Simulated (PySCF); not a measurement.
Identify the unknown among the candidates.

All candidates are C3H7FSi.

| technique | computed result |
| --- | --- |
| UV, strongest line | among the 10 lowest singlet transitions: S2 at 6.37 eV (195 nm, f = 0.110) [TDDFT CAM-B3LYP/def2-SVPD] |
| Dipole | 2.01 D [CAM-B3LYP/def2-SVPD] |
| NMR, other nuclei | isotropic shieldings of nuclei other than C and H, by class: 405 (1 F), 453 (1 Si) ppm [GIAO PBE/pcSseg-2] |
| 1H NMR | chemical shifts (computed TMS as zero) by class: 4.85 (1 H), 3.09 (1 H), 2.70 (1 H), 1.29 (1 H), 1.29 (3 H) ppm [GIAO PBE/pcSseg-2] |
| 13C NMR | chemical shifts (computed TMS as zero) by class: 88.5 (1 C), 17.4 (1 C), 17.2 (1 C) ppm [GIAO PBE/pcSseg-2] |
| Triplet | lowest triplet excitation (Tamm–Dancoff): 4.85 eV [TDA CAM-B3LYP/def2-SVPD] |
| Valence photoelectron | vertical ionisation energy: 9.07 eV [ΔSCF CAM-B3LYP/def2-SVPD] |
| XPS | Si2p3/2 106.7, C1s 290.3, C1s 290.8, C1s 292.2, F1s 692.1, Si1s 1846.4 eV [ΔSCF SCAN, pcX-2 on the ionised atom, pcseg-1 elsewhere, spin-free X2C, 2p3/2 from a spin–orbit splitting computed afterwards within the 2p shell] |
| Rotational structure | rotational constants A, B, C: 4.520, 3.612, 2.237 GHz [PBE0-D3(BJ)/def2-SVP] |

The electronic properties come from PySCF, for the isolated species, density fitting. Levels stand in brackets. Isolated species at its PBE0-D3(BJ)/def2-SVP geometry, gas phase. Each NMR value is the plain mean over a class of atoms that symmetry, rotation or inversion makes alike.

Task: Which candidate is it?
A. `C/C([SiH3])=C\F`
B. `C[C@@H]1[SiH2][C@H]1F`
C. `F[C@H]1CC[SiH2]1`

Result: B. It is `C[C@@H]1[SiH2][C@H]1F`. Numbering: `[CH3:1][C@@H:2]1[SiH2:3][C@H:4]1[F:5]`. Its formula, C3H7FSi, gives 1 degree of unsaturation: 1 ring and 0 π bonds in the structure found. 3 carbons fall into 3 classes; from least to most shielded: sp3 C–F carbon [C4] (88.5 ppm), ring sp3 carbon bound to silicon [C2] (17.4 ppm), methyl carbon [C1] (17.2 ppm). Hydrogen classes from least to most shielded: 1 H on an sp3 C–F carbon, C4 (4.85 ppm), 1 H on an SiH2 silicon, Si3 (3.09 ppm), 1 H on an SiH2 silicon, Si3 (2.70 ppm), 1 H on an sp3 carbon bound to silicon, C2 (1.29 ppm), 3 H on a methyl carbon, C1 (1.29 ppm, a mean of values up to 1.4 ppm apart in this geometry). The other shieldings belong to: 405 ppm, alkyl fluorine [F5]; 453 ppm, SiH2 silicon [Si3]. The core levels belong to: Si2p3/2 106.7 eV, SiH2 silicon [Si3]; C1s 290.3 eV, sp3 carbon bound to silicon [C2]; C1s 290.8 eV, methyl carbon [C1]; C1s 292.2 eV, sp3 C–F carbon [C4]; F1s 692.1 eV, alkyl fluorine [F5]; Si1s 1846.4 eV, SiH2 silicon [Si3]. The first electron is taken from the HOMO, whose largest Löwdin shares are 0.29 on the SiH2 silicon, 0.22 on the sp3 C–F carbon, 0.20 on the sp3 carbon bound to silicon and 0.10 on the alkyl fluorine. The optimised geometry has point group C1 and is an asymmetric top.

The others, at the same levels:
- `C/C([SiH3])=C\F` fails: its computed 13C shifts are 163.5 (1 C), 114.4 (1 C), 12.9 (1 C) ppm, core binding energies are Si2p3/2 106.8, C1s 290.3, C1s 291.0, C1s 292.6, F1s 692.9, Si1s 1846.6 eV and 1H shifts are 6.90 (1 H), 4.21 (3 H), 1.89 (3 H) ppm.
- `F[C@H]1CC[SiH2]1` fails: its computed 13C shifts are 91.4 (1 C), 37.4 (1 C), -1.3 (1 C) ppm, 1H shifts are 5.15 (1 H), 5.00 (1 H), 4.76 (1 H), 2.93 (1 H), 2.39 (1 H), 0.96 (1 H), 0.65 (1 H) ppm and vertical ionisation energy is 10.19 eV (against 9.07 eV).

Timing: 8 timed runs behind this (inputs of 12 atoms) took 32 to 61 s of wall time each (median 42 s), on one thread (processor not recorded). Of these: PBE/pcSseg-2 NMR shielding (3 runs), 32 to 46 s each; PBE0-D3(BJ)/def2-SVP geometry optimisation, 37 s; TDDFT CAM-B3LYP/def2-SVPD (2 runs), 53 to 61 s each. This isn't a like-for-like benchmark.
